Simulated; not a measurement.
**Which is lower?**

Two isomers of CH2ClFSi, singlet, relaxed at PBE0-D4/def2-TZVP (vibrations not checked).

A:

F1  (1.078, -1.761, 0.707)
C2  (0.156, 0.838, -0.157)
Si3  (-0.051, -0.793, 0.174)
Cl4  (-1.744, -1.860, -0.027)
H5  (1.110, 1.328, -0.017)
H6  (-0.675, 1.428, -0.520)
(Å)

B:

```
6
angstrom
F -1.6604 1.4044 -0.0569
Si -0.3171 0.6337 -0.4023
C 0.2295 -0.6775 0.5254
Cl 1.6966 -1.4982 0.1252
H 0.3338 1.2094 -1.5848
H -0.2824 -1.0718 1.3934
```

Program: an electronic-structure code. Basis: def2-TZVPP. Cores are frozen in the correlated methods. B3LYP uses VWN-RPA correlation.

Question: Which structure is lower at CCSD(T), and by how much? (Judge from chemistry; the value comes from the calculation.)

Answer: The calculation gives: A, by 168.9 kJ/mol (electronic energy, against the other). By their contacts, A is CH₂ClFSi ([CH2][Si]([F])[Cl]) and B is CH₂ClFSi ([F][SiH][CH][Cl]).

All methods give the same order:

```json
{"method": "PBE-D4", "E(B) − E(A) (kJ/mol)": "160.6"}
{"method": "r2SCAN-D4", "E(B) − E(A) (kJ/mol)": "173.1"}
{"method": "PBE0-D4", "E(B) − E(A) (kJ/mol)": "167.7"}
{"method": "B3LYP-D4", "E(B) − E(A) (kJ/mol)": "165.4"}
{"method": "wB97M-V", "E(B) − E(A) (kJ/mol)": "172.6"}
{"method": "HF", "E(B) − E(A) (kJ/mol)": "177.8"}
{"method": "MP2", "E(B) − E(A) (kJ/mol)": "174.1"}
{"method": "CCSD", "E(B) − E(A) (kJ/mol)": "171.0"}
{"method": "CCSD(T)", "E(B) − E(A) (kJ/mol)": "168.9"}
```

The T1 diagnostic stays at or below 0.014. The restricted Hartree–Fock reference is unstable towards an unrestricted one at one or more of these structures.

Labels in which every atom is bracketed show which atoms are joined, not bond orders.

Wall times with 6 atoms in the input: PBE-D4/def2-TZVPP (2 runs), 1.4 to 2.1 s each; PBE0-D4/def2-TZVPP (2 runs), 2.1 to 3.1 s each; B3LYP-D4/def2-TZVPP (2 runs), 2.2 to 3.1 s each; r2SCAN-D4/def2-TZVPP (2 runs), 3.1 to 4.7 s each; wB97M-V/def2-TZVPP (2 runs), 6.5 to 10 s each; CCSD(T)/def2-TZVPP (2 runs), 29 to 48 s each. They ran on 2 threads of Arm Neoverse V1 or Arm Neoverse V2. The times give a sense of scale, and aren't a controlled comparison. The hosts were shared, so the times are rough. The program was a development build.
